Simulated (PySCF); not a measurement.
Spectrum to structure. Computed with PySCF, TDDFT CAM-B3LYP/def2-SVPD, vertical, gas phase, core orbitals frozen in the response. Geometries: PBE0-D3(BJ)/def2-SVP, one conformer each.

```csv
state,ν̃ (cm⁻¹),f,"main configurations (H = HOMO, L = LUMO)"
S1,42710,0.0016,"H→L (34%), H→L+2 (24%), H→L+1 (24%)"
S2,46570,0.038,"H→L+1 (65%), H→L (22%), H→L+2 (8%)"
S3,51020,0.013,"H→L (42%), H→L+2 (42%)"
S4,55150,0.030,"H→L+3 (44%), H→L+4 (37%)"
S5,58780,0.015,"H→L+5 (48%), H→L+6 (19%), H→L+4 (19%)"
S6,61020,0.0092,"H→L+5 (30%), H→L+6 (27%), H→L+3 (9%)"
S7,62590,0.0026,"H-2→L (64%), H-1→L (20%)"
S8,63550,0.021,"H→L+4 (22%), H→L+6 (20%), H→L+3 (18%)"
S9,64970,0.053,"H-1→L (39%), H-2→L (22%), H-1→L+2 (11%)"
S10,65720,0.037,H→L+7 (58%)
```

Question: Which structure fits?
A. `OB(O)CS`
B. `CCB(C)O`
C. `BOCCC`
D. `S(C)B(O)O`

Answer: A. Its S1, at 5.30 eV, is the lowest among the candidates; the nearest of the others has S1 at 5.85 eV. S1 is HOMO→LUMO (34%), HOMO→LUMO+2 (24%), HOMO→LUMO+1 (24%). Löwdin shares by element: HOMO sulfur 73%, carbon 12%, hydrogen 6% or more, boron 4%; LUMO boron 35%, oxygen 31%, hydrogen 11% or more (atoms not listed hold the other 22%). At the same level the other candidates give, for their lowest levels:
- `BOCCC`: 6.30 eV (f 0.000); 8.06 eV (f 0.002); 8.14 eV (f 0.195); 8.45 eV (f 0.039); 8.88 eV (f 0.007); T1 5.73 eV; HOMO -9.98, LUMO 0.69 eV
- `CSB(O)O`: 5.85 eV (f 0.000); 6.28 eV (f 0.021); 7.25 eV (f 0.081); 7.41 eV (f 0.017); 7.76 eV (f 0.050); T1 5.42 eV; HOMO -8.58, LUMO 0.58 eV
- `CCB(C)O`: 6.93 eV (f 0.002); 7.43 eV (f 0.029); 8.45 eV (f 0.007); 8.62 eV (f 0.003); 8.77 eV (f 0.009); T1 6.45 eV; HOMO -9.54, LUMO 0.71 eV

The values belong to the conformer `[OH:1][B:2]([OH:3])[CH2:4][SH:5]`: O1–B2–C4–S5 -75°, H–O1–B2–O3 -2°, H–O3–B2–O1 3°, H–S5–C4–B2 59°.
Triplets come from the Tamm–Dancoff approximation.


Time and hardware: 4 timed runs behind this (TDDFT CAM-B3LYP/def2-SVPD; inputs of 10 to 14 atoms) took 23 s to 3.8 min of wall time each, on one thread of Arm Neoverse N1 or Arm Neoverse V2 (where recorded). Some hosts were shared, so the times are rough.
